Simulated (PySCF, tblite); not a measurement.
Isomers of C5H12FNSi. Computed values, GFN2-xTB/tblite, gas phase, harmonic and unscaled. Errors from tens to a few hundred cm⁻¹ against measured bands are possible. Modes of hydrogen on silicon can be 10 to 20 % off. One conformer each.

Electronic energies: PBE0/pcSseg-1 single points on the GFN2-xTB geometries (PySCF, gas phase).

```csv
SMILES,"electronic energy, lowest = 0 (kJ/mol)"
CC[C@@H]1C[Si@H](CF)N1,109.0
CCN([SiH2]F)C1CC1,0.0
N[Si@@H]1CC[C@H]1CCF,76.6
[H]/N=C/C(C)(C)[SiH2]CF,188.4
N[SiH2][C@@H]1CCC[C@H]1F,24.1
```

**Question.** How do GFN2-xTB zero-point energies change the relative energies?

**Answer.** 
| SMILES | ZPE (kJ/mol) | of it from modes above 1550 cm⁻¹ | electronic (kJ/mol) | with ZPE, lowest = 0 (kJ/mol) | lowest mode (cm⁻¹) | rings |
| --- | --- | --- | --- | --- | --- | --- |
| CCN([SiH2]F)C1CC1 | 425.3 | 209.1 | 0.0 | 0.0 | 36 | 1 |
| N[SiH2][C@@H]1CCC[C@H]1F | 427.4 | 210.9 | 24.1 | 26.2 | 31 | 1 |
| N[Si@@H]1CC[C@H]1CCF | 429.8 | 215.5 | 76.6 | 81.1 | 58 | 1 |
| CC[C@@H]1C[Si@H](CF)N1 | 429.8 | 213.0 | 109.0 | 113.5 | 30 | 1 |
| [H]/N=C/C(C)(C)[SiH2]CF | 417.1 | 218.2 | 188.4 | 180.2 | 40 | 0 |

The zero-point energies span 12.7 kJ/mol, from `[H]/N=C/C(C)(C)[SiH2]CF` to `CC[C@@H]1C[Si@H](CF)N1`. The order is unchanged.

**Question.** And how do the electronic energies of GFN2-xTB itself compare?

**Answer.** `CCN([SiH2]F)C1CC1` 0.0; `N[SiH2][C@@H]1CCC[C@H]1F` 112.3; `N[Si@@H]1CC[C@H]1CCF` 220.1; `CC[C@@H]1C[Si@H](CF)N1` 211.3; `[H]/N=C/C(C)(C)[SiH2]CF` 303.7 kJ/mol, lowest = 0. Against the energies above, taken from the same isomer `CCN([SiH2]F)C1CC1`, the largest difference is 143.5 kJ/mol.

**Question.** What do entropy and thermal enthalpy add at 298.15 K and 1 bar (rigid rotor, harmonic oscillator, one conformer each)?

**Answer.** 
```json
{"SMILES": "CCN([SiH2]F)C1CC1", "point group": "C1", "symmetry number": "1", "S (J/(mol K))": "420.0", "H − H(0) (kJ/mol)": "29.49", "ZPE + H − H(0) − TS (kJ/mol)": "329.6"}
{"SMILES": "N[SiH2][C@@H]1CCC[C@H]1F", "point group": "C1", "symmetry number": "1", "S (J/(mol K))": "410.8", "H − H(0) (kJ/mol)": "28.37", "ZPE + H − H(0) − TS (kJ/mol)": "333.3"}
{"SMILES": "N[Si@@H]1CC[C@H]1CCF", "point group": "C1", "symmetry number": "1", "S (J/(mol K))": "419.9", "H − H(0) (kJ/mol)": "29.81", "ZPE + H − H(0) − TS (kJ/mol)": "334.4"}
{"SMILES": "CC[C@@H]1C[Si@H](CF)N1", "point group": "C1", "symmetry number": "1", "S (J/(mol K))": "423.7", "H − H(0) (kJ/mol)": "29.68", "ZPE + H − H(0) − TS (kJ/mol)": "333.2"}
{"SMILES": "[H]/N=C/C(C)(C)[SiH2]CF", "point group": "C1", "symmetry number": "1", "S (J/(mol K))": "435.2", "H − H(0) (kJ/mol)": "32.22", "ZPE + H − H(0) − TS (kJ/mol)": "319.6"}
```

Wall-clock times with 20 atoms in the input: PBE0/pcSseg-1 NMR shielding in PySCF (5 runs), 56 s to 2.3 min each. They ran on one thread of various Arm Neoverse and Intel Xeon processors. The hosts were shared, so the times are rough.
